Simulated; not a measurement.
Consider the cleavage of the Si–P bond: `O[SiH](P)S` + CH₃SH → `CS[SiH](O)S` + PH₃.

Computed with an electronic-structure code on PBE0-D4/def2-TZVP structures; ΔE is electronic, products minus reactants. CBS: MP2 limit from def2 TZ/QZ plus the TZ coupled-cluster correction, frozen cores. This one scheme is used for every species. Functionals use def2-TZVPP. One conformer a species, not always the lowest.

| level | ΔE (kJ/mol) |
| --- | --- |
| ωB97X-V | -44.6 |
| ωB97M-V | -47.0 |
| SCS-MP2/def2-TZVPP | -48.3 |
| HF/CBS(def2) | -46.1 |

(1) What does CCSD(T)/CBS give? (An estimate is asked.)

Largest T1 diagnostic among the species: 0.013.

## Answers

(1) Computed: -45.8 kJ/mol. The listed levels differ from it by 1.2, -1.2, -2.5, -0.3 kJ/mol.

The D4 term adds −3.6 kJ/mol with B3LYP and −2.1 kJ/mol with PBE0; it sums over pairs of atoms, weighted by their polarisabilities, and B3LYP, whose exchange is more repulsive, gets the larger term.

B3LYP here is the variant with VWN-RPA as its local correlation; programs differ in this.

CCSD(T)/CBS has its own doubt, a few kJ/mol and more with outer-core shells, so smaller differences from it don't rank the levels.

Wall times of runs on species here (4 to 11 atoms): B97M-V/def2-TZVPP single point (3 runs), 0.9 to 14 s each; CCSD(T)/def2-TZVPP single point (4 runs), 1 s to 3.3 min each. They ran on 2 to 4 threads of Arm Neoverse V1 or Intel Xeon 6975P-C (where recorded). Some hosts were shared, and the program was a development build.
